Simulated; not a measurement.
Values are calculated unless marked as measured or tabulated.
Problem. Coulomb parameter of the 6d shell of the dubnium ion Db+ in the model configuration [Rn] 5f14 6d1 7s2 7p1, as a second difference U = [E(n + 1) + E(n - 1) - 2 E(n)] / (1)^2 with all orbitals relaxed. "Bare": the charge of the atom changes with n. "Screened": the 7p shell takes up the change at fixed total charge, which measures U(6d,6d) + U(7p,7p) - 2 U(6d,7p). Level of theory: scalar-relativistic Kohn-Sham, r2SCAN, spin-unpolarised, spherical densities, finite nucleus; meta-GGA in the generalised Kohn-Sham scheme; Fermi nuclear charge, rms radius 5.96 fm (estimated from 0.836 A^(1/3) + 0.57 fm) (a radial shooting solver on a logarithmic mesh with Libxc functionals). Estimate both.

Solution. U(bare) = 8.697 eV, U(screened by 7p) = 1.110 eV, against the Slater integral F0(6d,6d) = 11.281 eV with frozen orbitals.

Time and hardware: 5 timed runs behind this took 0.17 to 0.2 s of wall time each (median 0.18 s), on one thread (processor not recorded).
